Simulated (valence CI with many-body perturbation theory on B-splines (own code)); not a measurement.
The numbers below are computed, except where a source is named.
Lr⁶²⁺: what each term of the Hamiltonian does

Level of theory: relativistic CI+MBPT: five valence electrons over a frozen Dirac-Fock core [Kr], radial functions for each j: 7 s, 7 p, 8 d, 6 f, 4 g, 1 h, with the one-electron correlation potential Σ1 (screened to all orders), the two-electron term Σ2, the three-electron term Σ3, Breit, model QED; selected single and double excitations, second order for the rest (own B-spline code, finite nucleus).

No measured spectrum was set against this ion. As an estimate, large intervals hold to a few tenths of a per cent, small ones and those within an open d or f shell to about a per cent. The list stops below the first excitations out of the core. Only levels of the ground parity were solved; by the run's estimate the other parity begins above the list, which can be wrong where configurations are misplaced.

Each rung adds one term. CI alone is the Dirac-Coulomb CI over the frozen core; QED comes last and gives the full result, which names the levels. Energies are above (4d3/2^4 4d5/2) J=5/2 on the same rung, in eV.

Levels are named by their leading jj configuration (3d3/2^4 stands for four electrons in 3d with j = 3/2), which in mixed levels can hold well under half, so a name can repeat and another be missing. Letters in brackets count levels of one name in rising energy.

```tsv
Level	CI alone
(4d3/2^3 4d5/2^2) J=5/2 [a]	94.70
(4d3/2^3 4d5/2^2) J=7/2 [a]	102.25
(4d3/2^3 4d5/2^2) J=3/2 [a]	103.01
(4d3/2^3 4d5/2^2) J=11/2	104.35
(4d3/2^3 4d5/2^2) J=9/2	107.38
(4d3/2^3 4d5/2^2) J=5/2 [b]	109.55
(4d3/2^3 4d5/2^2) J=7/2 [b]	112.22
(4d3/2^3 4d5/2^2) J=1/2	112.46
(4d3/2^3 4d5/2^2) J=3/2 [b]	123.60
(4d3/2^2 4d5/2^3) J=5/2 [a]	195.58
(4d3/2^2 4d5/2^3) J=7/2 [a]	202.08
(4d3/2^2 4d5/2^3) J=11/2	203.49
(4d3/2^2 4d5/2^3) J=9/2 [a]	204.20
(4d3/2^2 4d5/2^3) J=13/2	207.79
(4d3/2^2 4d5/2^3) J=1/2 [a]	206.21
(4d3/2^2 4d5/2^3) J=3/2 [a]	207.11
```

(1) What do these energies become with core correlation, Breit and QED?

(2) How does the ionisation energy move along the ladder, and which term matters most?

Answers

(1) (4d3/2^3 4d5/2^2) J=5/2 [a] 94.18 (-0.521); (4d3/2^3 4d5/2^2) J=7/2 [a] 101.10 (-1.157); (4d3/2^3 4d5/2^2) J=3/2 [a] 102.29 (-0.713); (4d3/2^3 4d5/2^2) J=11/2 102.46 (-1.890); (4d3/2^3 4d5/2^2) J=9/2 105.74 (-1.641); (4d3/2^3 4d5/2^2) J=5/2 [b] 108.23 (-1.322); (4d3/2^3 4d5/2^2) J=7/2 [b] 110.60 (-1.621); (4d3/2^3 4d5/2^2) J=1/2 111.33 (-1.130); (4d3/2^3 4d5/2^2) J=3/2 [b] 122.59 (-1.011); (4d3/2^2 4d5/2^3) J=5/2 [a] 194.35 (-1.230); (4d3/2^2 4d5/2^3) J=7/2 [a] 200.19 (-1.888); (4d3/2^2 4d5/2^3) J=11/2 200.92 (-2.571); (4d3/2^2 4d5/2^3) J=9/2 [a] 201.89 (-2.314); (4d3/2^2 4d5/2^3) J=13/2 204.53 (-3.260); (4d3/2^2 4d5/2^3) J=1/2 [a] 204.63 (-1.581); (4d3/2^2 4d5/2^3) J=3/2 [a] 205.82 (-1.289).

(2) CI alone 4162.8, + Σ1 4165.7, + Σ2 4169.8, + Σ3 4169.7, + Breit 4167.1, + QED 4167.2 eV. The largest step is Σ2, 4.1 eV. NIST lists 4165 ± 15 eV (theoretical).

The run behind this took 3.5 min (wall time) on one thread of Arm Neoverse V1. The host was shared with other jobs.
